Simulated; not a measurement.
Fr27+, 60 electrons, occupied as [Kr] 4d10 4f14.

All-electron calculation, Dirac Kohn-Sham, LB94 model potential, spin-unpolarised, spherical densities, finite nucleus; Fermi nuclear charge, rms radius 5.6951 fm. Program: a radial shooting solver on a logarithmic mesh with Libxc functionals.

Energy parts (hartree):
kinetic: 28664.7694
electron-nucleus: -59655.5786
Hartree: 7395.4799
(The LB94 potential has no energy functional, so no total or exchange-correlation energy is given.)

Orbitals (lengths in bohr, moments of r in powers of bohr; <r^-3> diverges for s and p1/2):
| orbital | occ. | eigenvalue (hartree) | <r^-3> | <r^4> | <r^2> | small-component weight |
|---|---|---|---|---|---|---|
| 1s1/2 | 2 | -3755.605 | - | 2.612e-07 | 0.0003049 | 1.12e-01 |
| 2s1/2 | 2 | -709.9548 | - | 0.00003632 | 0.004527 | 2.61e-02 |
| 2p1/2 | 2 | -685.4708 | - | 0.00002101 | 0.003147 | 2.63e-02 |
| 2p3/2 | 4 | -577.6702 | 29070 | 0.00003656 | 0.004316 | 2.27e-02 |
| 3s1/2 | 2 | -195.6650 | - | 0.001292 | 0.02921 | 8.91e-03 |
| 3p1/2 | 2 | -184.3344 | - | 0.001103 | 0.02634 | 8.88e-03 |
| 3p3/2 | 4 | -159.8209 | 7056 | 0.001649 | 0.03248 | 7.83e-03 |
| 3d3/2 | 4 | -141.2142 | 1252 | 0.001057 | 0.02452 | 7.73e-03 |
| 3d5/2 | 6 | -136.0826 | 992.7 | 0.001190 | 0.02617 | 7.46e-03 |
| 4s1/2 | 2 | -67.08291 | - | 0.02665 | 0.1365 | 3.18e-03 |
| 4p1/2 | 2 | -62.02982 | - | 0.02727 | 0.1366 | 3.10e-03 |
| 4p3/2 | 4 | -55.74786 | 1821 | 0.03910 | 0.1643 | 2.69e-03 |
| 4d3/2 | 4 | -47.48165 | 302.9 | 0.04121 | 0.1643 | 2.51e-03 |
| 4d5/2 | 6 | -46.28963 | 234.4 | 0.04547 | 0.1730 | 2.41e-03 |
| 4f5/2 | 6 | -35.47111 | 57.38 | 0.04696 | 0.1651 | 2.11e-03 |
| 4f7/2 | 8 | -35.16326 | 54.16 | 0.04907 | 0.1691 | 2.07e-03 |

The highest occupied level is 4f7/2 at -956.84 eV. For comparison, the ionisation energy in NIST's Atomic Spectra Database is 910 eV (theoretical). In exact Kohn-Sham theory the highest level is minus the ionisation energy, but local and semilocal functionals leave it too shallow, through self-interaction and a potential that decays too fast; potentials with the right tail come closer. The electron density at the nucleus is 4.082e+06 e/bohr^3. Summed over all electrons, <r^2> = 5.772 bohr^2, which gives a Langevin (diamagnetic) susceptibility term of -4.57 x 10^-6 cm^3/mol. The density falls to 0.001 e/bohr^3 at r = 1.24 bohr.

Cost: the run behind this took 0.21 s of wall time on one thread (processor not recorded).
